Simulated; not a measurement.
The helium ion He+, 1 electrons, occupied as 2s1 (not the ground configuration).

Method: scalar-relativistic Kohn-Sham, exchange-only LDA, spin-unpolarised, spherical densities, point nucleus; without spin polarisation the odd electron is poorly described; computed with a radial shooting solver on a logarithmic mesh with Libxc functionals.

Energy parts (Ry):
| part | energy |
|---|---|
| total | -0.91773 |
| kinetic | 0.91781 |
| electron-nucleus | -1.91728 |
| Hartree | 0.29251 |
| exchange | -0.21078 |

Orbitals (lengths in bohr, moments of r in powers of bohr; r(90%) holds 90 % of the orbital's charge):
orbital  occ.  eigenvalue (Ry)     <r>  r(90%)   <1/r>
1s          0         -3.64991  0.7297    1.30   2.064
2s          1         -0.69548   3.086    4.70  0.4793
2p          0         -0.64745   2.710    4.33  0.4617
3d          0         -0.18217   6.196    9.60  0.1924

The highest occupied level is 2s at -9.463 eV. The configuration is held as typed, so some empty levels lie below it. The density falls to 0.001 e/bohr^3 at r = 4.00 bohr.

The run behind this took 0.04 s (wall time) on one thread (processor not recorded).
